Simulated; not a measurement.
C₃H₁₁InO₂ (SMILES CO.[CH3][In]([CH3])[OH]), singlet, geometry from GFN2-xTB (such geometries of metal compounds can be far from the true shape) (core potentials on In); R2SCAN/def2-SV(P).

Here is a job for the program.
Input:
```yaml
crystal:
  periodic: [false, false, false]
  atoms:
    - {symbol: In, position_ang: [0.26015558, -0.00723010, 0.46896985]}
    - {symbol: C, position_ang: [1.62255334, 1.74191262, 0.66791597]}
    - {symbol: H, position_ang: [2.53445713, 1.56842479, 0.10680996]}
    - {symbol: H, position_ang: [1.86687122, 1.92121670, 1.71192339]}
    - {symbol: H, position_ang: [1.09871307, 2.60316108, 0.26197688]}
    - {symbol: C, position_ang: [0.43858403, -2.22776729, 0.30474163]}
    - {symbol: H, position_ang: [0.97557236, -2.63212014, 1.15820175]}
    - {symbol: H, position_ang: [0.97549324, -2.47849595, -0.60584911]}
    - {symbol: H, position_ang: [-0.56160249, -2.65238328, 0.27235858]}
    - {symbol: O, position_ang: [-1.66629312, 0.53552278, 0.78242809]}
    - {symbol: H, position_ang: [-2.01374717, 0.60452974, 1.66725967]}
    - {symbol: C, position_ang: [-1.12459114, -0.46040315, -2.63565526]}
    - {symbol: O, position_ang: [-0.60588913, 0.51849682, -1.75462104]}
    - {symbol: H, position_ang: [-1.58198981, -1.29130386, -2.09177069]}
    - {symbol: H, position_ang: [-0.29034727, -0.83678686, -3.22746589]}
    - {symbol: H, position_ang: [-1.86557048, -0.01223051, -3.30458588]}
    - {symbol: H, position_ang: [-1.32729237, 0.80565345, -1.17285133]}
basis:
  gaussian:
    orbitals: def2-SV_P_.json
hamiltonian:
  xc: r2scan
```
The basis file holds def2-SV(P) in the JSON format of the Basis Set Exchange.

### Question
Write the output that the program gives for this input, abridged.

### Answer

```
Functional definition: r2SCAN
1626 factors; their error is unknown
mean field evaluation 1: about -12528.2595 eV, gradient 9.8e1 eV
mean field evaluation 2: about -12486.3388 eV, gradient 1.6e2 eV
mean field evaluation 4: about -12549.2463 eV, gradient 8.8e0 eV
mean field evaluation 8: about -12549.4298 eV, gradient 3.3e-1 eV
mean field evaluation 16: about -12549.3835 eV, gradient 5.0e-4 eV
mean field -12549.38346346 eV, -461.1813360045 hartree, gradient 2.9e-5 eV, S^2 0.000000; 0 other end points of the search recorded, 0 dependent functions left out
reference -12549.38348064 eV, -461.1813366360 hartree; 33, 33 occupied and 85, 85 virtual orbitals, 1626 factors
Total energy: -12549.38348064 eV, -461.1813366360 hartree
```
